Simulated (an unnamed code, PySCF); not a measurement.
Ga(H)(Cl)2(SH2) (Cl2GaH3S), SMILES S.[Cl][GaH][Cl] (of its parts, which are bonded in the computed structure), neutral, multiplicity 1. Atoms are numbered in the order given.

```xyz
7

Ga     0.5823    -0.1995    -0.3027
H      1.8012    -1.1326    -0.4857
Cl     0.4703     1.1586     1.3951
Cl    -0.5209     0.5352    -2.0297
S     -1.3207    -1.7824     0.5358
H     -1.6291    -0.8809     1.4986
H     -2.1665    -1.2190    -0.3598
```
Charge 0, spin multiplicity 1.

Coordinates come from a r2SCAN-D4/def2-SVP optimisation. The structure was generated by enumeration; whether it is a known compound was not checked.

Two levels are set side by side: PBE-D3(BJ)/def2-SVP (unnamed code) and r2SCAN-D4/def2-SVP (unnamed code). Each level has its own optimised geometry; the coordinates shown are those of the second. Frequencies come from the Hessian of PySCF at each geometry. Differences are taken from unrounded values.

```csv
quantity,r2SCAN-D4,PBE-D3(BJ),PBE-D3(BJ) minus r2SCAN-D4
mean bond length (Å),1.870,1.885,0.015
bond Ga1–Cl3 (Å),2.177,2.194,0.017
bond Ga1–Cl4 (Å),2.177,2.194,0.017
bond Ga1–S5 (Å),2.613,2.629,0.016
bond Ga1–H2 (Å),1.546,1.562,0.016
bond S5–H6 (Å),1.355,1.366,0.011
bond S5–H7 (Å),1.355,1.366,0.011
highest harmonic wavenumber (cm⁻¹),2691,2605,-85
mean harmonic wavenumber (cm⁻¹),803,777,-25
zero-point energy (kcal/mol),17.21,16.66,-0.55
```
